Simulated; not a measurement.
Calculated with an electronic-structure code (gas phase, PBE0-D4/def2-TZVP geometries, no zero-point term in ΔE). CCSD(T)/CBS adds triple-zeta CCSD(T) − MP2 to the extrapolated MP2 energy (def2 sets, frozen cores). This one scheme is used for every species. For Ge outer-core shells are correlated without core-valence functions, which leaves a few kJ/mol of doubt a bond. Scalar relativity is left out up to krypton. One conformer a species, not always the lowest.

Reaction (cleavage of the B–Ge bond): `CN[BH][GeH3]` + NH₃ → `CNBN` + GeH₄

```json
{"species": "`CN[BH][GeH3]`", "MP2/def2-QZVPP energy (Eh)": "-2198.19534"}
{"species": "NH₃", "MP2/def2-QZVPP energy (Eh)": "-56.47584"}
{"species": "`CNBN`", "MP2/def2-QZVPP energy (Eh)": "-176.43997"}
{"species": "GeH₄", "MP2/def2-QZVPP energy (Eh)": "-2078.26484"}
```

(1) Work out ΔE.

Largest T1 diagnostic among the species: 0.013.

Results:

(1) ΔE = (-176.43997) + (-2078.26484) − (-2198.19534) − (-56.47584) = -0.03363 Eh = -21.1 kcal/mol. CCSD(T)/CBS gives -20.0 kcal/mol.

From PBE to PBE0 (25 % exact exchange), in def2-TZVPP and without D4, ΔE moves by −1.1 kcal/mol. In def2-TZVPP, CCSD(T) changes the Hartree–Fock value by +6.5 kcal/mol (the triples alone add +0.8 kcal/mol) and MP2 changes it by +5.8 kcal/mol. The D4 term adds +1.2 kcal/mol with B3LYP and +0.7 kcal/mol with PBE0; it sums over pairs of atoms, weighted by their polarisabilities, and B3LYP, whose exchange is more repulsive, gets the larger term.

B3LYP here is the variant with VWN-RPA as its local correlation; programs differ in this.

Wall-clock times of runs on species here (4 to 12 atoms): PBE0-D4/def2-TZVPP single point (4 runs), 0.46 to 4.2 s each; CCSD(T)/def2-TZVPP single point (4 runs), 1.6 s to 2.4 min each. They ran on 2 to 4 threads of various AMD EPYC, Arm Neoverse and Intel Xeon processors (where recorded). Some hosts were shared, and the program was a development build.
